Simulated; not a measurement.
Ligand-field states of CoI2(py)2 (C₁₀H₁₀CoI₂N₂) at its r2SCAN-D4/def2-SVP geometry (relaxed as a doublet).

```xyz
25

Co   -0.307   -1.624   -0.868
I     0.845   -1.830   -3.124
I    -1.786   -3.210    0.450
N    -1.332    0.083   -1.053
C    -0.644    1.202   -1.358
C    -1.267    2.432   -1.549
C    -2.656    2.512   -1.425
C    -3.367    1.352   -1.112
C    -2.671    0.158   -0.932
H     0.439    1.085   -1.465
H    -0.665    3.309   -1.796
H    -3.176    3.463   -1.575
H    -4.455    1.361   -1.007
H    -3.180   -0.778   -0.677
N     1.126   -1.157    0.451
C     0.751   -0.617    1.628
C     1.660   -0.343    2.645
C     3.010   -0.642    2.443
C     3.396   -1.204    1.224
C     2.426   -1.447    0.253
H    -0.319   -0.420    1.747
H     1.308    0.094    3.583
H     3.749   -0.444    3.225
H     4.438   -1.457    1.017
H     2.675   -1.876   -0.723
```

CASSCF(7,5) on the Co 3d shell in def2-SVP, averaged with equal weights over 10 quartets and 12 doublets, then SC-NEVPT2; no spin–orbit coupling. The space holds no ligand orbitals and no second d shell, so covalent complexes are described poorly.

Question: Estimate the states' energies above the lowest.

Answer: 
```csv
state,CASSCF (cm⁻¹),NEVPT2 (cm⁻¹)
quartet 1,0,0
quartet 2,1401,1874
quartet 3,2467,3015
quartet 4,4039,5166
quartet 5,5220,6461
quartet 6,5678,7054
quartet 7,9087,11172
quartet 8,21150,19656
quartet 9,22121,20522
quartet 10,22547,20481
doublet 1,17540,15669
doublet 2,18065,15852
doublet 3,19670,18635
doublet 4,19849,18909
doublet 5,19880,18764
doublet 6,20476,19859
doublet 7,20895,20373
doublet 8,21411,20779
doublet 9,22856,22916
doublet 10,25107,23034
doublet 11,25564,23129
doublet 12,25870,23574
```
The lowest NEVPT2 state is a quartet. Hardware: 2 threads of AMD EPYC 7R13 on a shared host and a share (18 GiB) of an NVIDIA H100 80GB HBM3. Wall time 8.2 min, peak host memory 2.8 GiB.
